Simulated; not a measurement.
Ideal-gas functions of `CO[SiH](Cl)Cl` at 400 K and 1 bar, from a frequency run at PBE0-D4/def2-TZVP.

Molar mass 131.03 g/mol, point group Cs (symmetry number 1), electronic degeneracy 1, moments of inertia 208.915, 228.177, 368.753 u Å². Harmonic wavenumbers (cm⁻¹, unscaled): 67, 89, 139, 189, 272, 370, 516, 581, 775, 801, 855, 1160, 1183, 1217, 1480, 1497, 1497, 2316, 3040, 3112, 3145.

Use S(trans) = R[1.5 ln M + 2.5 ln T − 1.1517]; rotational temperatures θ = 24.2544 K / I; S(rot) = R[ln(√π/σ · √(T³/θAθBθC)) + 1.5]; for each mode x = 1.438777 ν̃/T, S = R[x/(eˣ − 1) − ln(1 − e⁻ˣ)] and H = RT x/(eˣ − 1); 1 cm⁻¹ = 0.0119627 kJ/mol; R = 8.31446 J/(mol·K).

Problem. By hand: the entropy, in J/(mol·K).

Solution. Translation 175.8. Rotation: θ = 0.1161, 0.1063, 0.0658 K, giving 121.5. Vibration, mode by mode: 20.17, 17.82, 14.16, 11.68, 8.82, 6.53, 4.27, 3.55, 2.05, 1.90, 1.63, 0.67, 0.63, 0.57, 0.26, 0.24, 0.24, 0.02, 0.00, 0.00, 0.00, in all 95.2. Electronic 0.0. Sum 392.5 J/(mol·K).

Problem. By hand: H − E and G − E in kJ/mol, counted from the electronic energy.

Solution. Zero-point energy ½ × 24301 × 0.0119627 = 145.4; thermal vibration 18.9; translation, rotation and pV give 4 RT = 13.3. H − E = 177.6 kJ/mol, and G − E = 177.6 − 400 × 392.5/1000 = 20.6 kJ/mol.

Vibration gives 24 % of the entropy, 52.2 J/(mol·K) of it from the modes under 150 cm⁻¹: soft modes count most, and the harmonic formula is weakest for them. The sum counts one conformer and one mirror image; others add a mixing term.

Wall times of runs on this molecule (9 atoms): PBE0-D4/def2-TZVP relaxation, 27 s; PBE0-D4/def2-TZVP vibrational analysis, 2.3 min. They ran on 4 threads of Arm Neoverse V1. The hosts were shared, and the program was a development build.
